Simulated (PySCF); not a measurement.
The PySCF input:
```python
from pyscf import gto, scf, dft

mol = gto.Mole()
mol.atom = '''
    C    -1.977007   -0.980302   -1.161483
    C    -1.423171   -0.420585    0.160352
    C    -2.559915    0.217310    0.964970
    C    -0.350127    0.563001   -0.119223
    Ge    1.508248    0.173566    0.043963
    H    -2.751937   -1.716558   -0.959738
    H    -2.402439   -0.178760   -1.761198
    H    -1.180863   -1.455168   -1.730913
    H    -1.007660   -1.258450    0.733218
    H    -2.998007    1.044561    0.410349
    H    -2.185269    0.597009    1.912866
    H    -3.337633   -0.515965    1.167191
    H    -0.675403    1.511135   -0.523093
    H     2.322982    1.423301    0.010383
    H     2.026512   -0.718391   -1.050683
    H     1.787101   -0.563378    1.317091
'''
mol.basis = 'sto-3g'
mol.charge = 0
mol.spin = 1
mol.verbose = 5
mol.build()

mf = dft.UKS(mol)
mf.xc = 'tpss'
mf.kernel()
```

Problem. What is the computed nuclear repulsion energy (TPSS/STO-3G (PySCF))?

Solution. 340.2873 Eh

Problem. Estimate the total energy that TPSS/STO-3G returns for this input.

Solution. -2210.2244 Eh

Problem. Give the HOMO energy at the level TPSS/STO-3G.

Solution. -1.85 eV

Problem. Estimate the Mulliken (on the basis functions themselves) charges in atom order that TPSS/STO-3G returns for this input.

Solution. C1 -0.21, C2 -0.06, C3 -0.21, C4 -0.20, Ge5 0.41, H6 0.07, H7 0.07, H8 0.07, H9 0.06, H10 0.07, H11 0.07, H12 0.07, H13 0.05, H14 -0.09, H15 -0.09, H16 -0.09

Problem. Predict the <S^2> from TPSS/STO-3G.

Solution. 0.755

Problem. What number of basis functions does TPSS/STO-3G give?

Solution. 49

These values belong to the state on which the SCF converged, which isn't shown to be the lowest.

Problem. Roughly what does it cost on one core?

Solution. about 20 core-seconds (a rough figure).
